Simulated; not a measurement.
An input meant for BeF₂⁻ (charge -1, doublet).

```yaml
crystal:
  periodic: [false, false, false]
  atoms:
    - {symbol: Be, position_ang: [-0.252650, -0.325298, -0.037755]}
    - {symbol: F, position_ang: [-0.472348, 0.745488, -0.996623]}
    - {symbol: F, position_ang: [0.724998, -0.420190, 1.034388]}
basis:
  gaussian: {orbitals: def2-TZVPD, final_grid: {core_spheres: 1, valence_spheres: 1, degree: 1}}
total_charge: -1
magnetization: {spin_polarized: true, initial_magnetization: 1}
hamiltonian: {xc: {name: r2SCAN}}
scf: {omitted_lower_state_checks: [starts]}
output: {forces: true}
```

```sh
$ dft run in.yaml --threads 4 --pin off --events-out ev --progress --plain --max-ram 3916MiB
```

It prints (some lines left out):

```
Functional definition: r2SCAN
551 factors; their error is unknown
mean field evaluation 1: about -5837.6039 eV, gradient 2.3e1 eV
mean field evaluation 2: about -5834.8150 eV, gradient 4.2e1 eV
mean field evaluation 4: about -5839.3361 eV, gradient 3.2e-1 eV
mean field evaluation 8: about -5934.7175 eV, gradient 3.4e1 eV
mean field evaluation 16: about -5943.3122 eV, gradient 3.1e-1 eV
mean field evaluation 32: about -5943.3138 eV, gradient 1.5e-3 eV
a density is far from that of the atoms, so the factors are made again for it
887 factors; integrals over basis functions are off by at most 1.5e-4 eV
mean field -5943.29913220 eV, -218.4122145957 hartree, gradient 4.3e-5 eV, S^2 0.753737; 0 other end points of the search recorded, 0 dependent functions left out
reference -5943.29916314 eV, -218.4122157327 hartree; 12, 11 occupied and 90, 91 virtual orbitals, 887 factors
Total energy: -5943.29916314 eV, -218.4122157327 hartree
Atom 0 at    -0.252650    -0.325298    -0.037755 Å, force     4.245136     5.465826     0.634414 eV/Å
Atom 1 at    -0.472348     0.745488    -0.996623 Å, force     8.165102   -12.748498    17.133369 eV/Å
Atom 2 at     0.724998    -0.420190     1.034388 Å, force   -12.410237     7.282672   -17.767783 eV/Å
Dipole moment:     0.406519     0.523413     0.060752 e Å
Checks for a lower state left out: starts
```

(1) What is wrong with this run?

Results:

(1) The integration grid is far too coarse. Self-consistency was reached. The result belongs to that input, not to the species as meant.

The run behind this (3 atoms in its input) took 2 s (wall time) on 4 threads of Arm Neoverse V1. The host was shared, and the program was a development build.
